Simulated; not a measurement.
The mean radii <r> (bohr) of the occupied orbitals of an atom or ion are listed with their occupations. All-electron calculation, Dirac Kohn-Sham, PBE, spin-unpolarised, spherical densities, finite nucleus; Fermi nuclear charge, rms radius of each element as measured or else 0.836 A^(1/3) + 0.57 fm. Program: a radial shooting solver on a logarithmic mesh with Libxc functionals.

| orbital | occ. | <r> |
|---|---|---|
| 1s1/2 | 2 | 0.01554 |
| 2s1/2 | 2 | 0.06469 |
| 2p1/2 | 2 | 0.05292 |
| 2p3/2 | 4 | 0.06210 |
| 3s1/2 | 2 | 0.1674 |
| 3p1/2 | 2 | 0.1580 |
| 3p3/2 | 4 | 0.1742 |
| 3d3/2 | 4 | 0.1511 |
| 3d5/2 | 6 | 0.1560 |
| 4s1/2 | 2 | 0.3507 |
| 4p1/2 | 2 | 0.3480 |
| 4p3/2 | 4 | 0.3751 |
| 4d3/2 | 4 | 0.3666 |
| 4d5/2 | 6 | 0.3743 |
| 4f5/2 | 2 | 0.3481 |

Name the element and its charge. Open shells, if any, fill j = l - 1/2 first.

Answer. Z = 84, polonium, charge +36: Po36+ in [Kr] 4d10 4f2. The 1s radius gives Z: for a bare nucleus <r> = (2 gamma + 1)/(2Z) with gamma = sqrt(1 - (Z/c)^2), 0.01536 bohr for Z = 84, and screening makes it slightly larger (0.01554 here). The occupations add up to 48, and the charge is Z minus that.

The run behind this took 0.12 s of wall time on one thread (processor not recorded).
